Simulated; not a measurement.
Reactions of `CB[SiH](F)F`.

Computed with an electronic-structure code on PBE0-D4/def2-TZVP structures; ΔE is electronic, products minus reactants. CBS: MP2 limit from def2 TZ/QZ plus the TZ coupled-cluster correction, frozen cores. This one scheme is used for every species. Functionals use def2-TZVPP. Triplets are unrestricted, without spin–orbit coupling. For Ga, Ge, Se outer-core shells are correlated without core-valence functions, which leaves a few kJ/mol of doubt a bond. Scalar relativity is left out up to krypton. One conformer a species, not always the lowest. Close contacts that the SMILES don't draw, and that count in the energies: H···Al 1.95 Å in `CB[NH][AlH2]`.

```json
{"reaction": "`CB[SiH](F)F` + `O[SiH2][O][GeH3]` → `O[SiH2]O[SiH](F)F` + `C[BH][GeH3]`", "MP2/CBS(def2) (kJ/mol)": "-128", "PBE-D4 (kJ/mol)": "-113", "CCSD(T)/CBS(def2) (kJ/mol)": "-126"}
{"reaction": "`CB[SiH](F)F` + `NBN` → `CBNBN` + `F[SiH2]F`", "MP2/CBS(def2) (kJ/mol)": "-160", "PBE-D4 (kJ/mol)": "-142", "CCSD(T)/CBS(def2) (kJ/mol)": "-154"}
{"reaction": "`CB[SiH](F)F` + NH₃ → `CBN` + `F[SiH2]F`", "MP2/CBS(def2) (kJ/mol)": "-173", "PBE-D4 (kJ/mol)": "-159", "CCSD(T)/CBS(def2) (kJ/mol)": "-166"}
{"reaction": "`CB[SiH](F)F` → `B[SiH](F)F` + `[CH2]` (triplet)", "MP2/CBS(def2) (kJ/mol)": "503", "PBE-D4 (kJ/mol)": "505", "CCSD(T)/CBS(def2) (kJ/mol)": "489"}
{"reaction": "`CB[SiH](F)F` + `[NH2][AlH2]` → `CB[NH][AlH2]` + `F[SiH2]F`", "MP2/CBS(def2) (kJ/mol)": "-153", "PBE-D4 (kJ/mol)": "-140", "CCSD(T)/CBS(def2) (kJ/mol)": "-146"}
{"reaction": "`CB[SiH](F)F` → `CB(F)[SiH2]F`", "MP2/CBS(def2) (kJ/mol)": "10", "PBE-D4 (kJ/mol)": "-7", "CCSD(T)/CBS(def2) (kJ/mol)": "7"}
{"reaction": "`CB[SiH](F)F` → `BC(F)[SiH2]F`", "MP2/CBS(def2) (kJ/mol)": "238", "PBE-D4 (kJ/mol)": "215", "CCSD(T)/CBS(def2) (kJ/mol)": "232"}
{"reaction": "`CB[SiH](F)F` → `CBF` + `F[SiH]`", "MP2/CBS(def2) (kJ/mol)": "192", "PBE-D4 (kJ/mol)": "171", "CCSD(T)/CBS(def2) (kJ/mol)": "178"}
{"reaction": "`CB[SiH](F)F` + `[CH3][Ga]([NH2])[OH]` → `C[O][Ga]([CH3])[NH2]` + `B[SiH](F)F`", "MP2/CBS(def2) (kJ/mol)": "122", "PBE-D4 (kJ/mol)": "120", "CCSD(T)/CBS(def2) (kJ/mol)": "115"}
{"reaction": "`CB[SiH](F)F` + H₂Se → `F[SiH](F)[SeH]` + `BC`", "MP2/CBS(def2) (kJ/mol)": "-97", "PBE-D4 (kJ/mol)": "-78", "CCSD(T)/CBS(def2) (kJ/mol)": "-87"}
```

Largest T1 diagnostic: 0.015, for `F[SiH]`.

Wall times of runs on species here (3 to 13 atoms): PBE0-D4/def2-TZVPP single point (22 runs), 0.4 to 3.7 s each on 2 to 4 threads, plus one NVIDIA H100 GPU for one of the runs; PBE-D4/def2-TZVPP single point (22 runs), 0.45 to 15 s each on 2 to 4 threads, plus one NVIDIA H100 GPU for one of the runs; CCSD(T)/def2-TZVPP single point (22 runs), 0.75 s to 6.8 min each on 2 to 4 threads, plus one NVIDIA H100 GPU for one of the runs; PBE0-D4/def2-TZVP vibrational analysis (19 runs), 1.9 s to 3.2 min each on 2 to 4 threads, plus one NVIDIA H100 GPU for one of the runs. They ran on various AMD EPYC, Arm Neoverse and Intel Xeon processors (where recorded). Some hosts and some GPUs were shared, so the times are rough. The program was a development build.
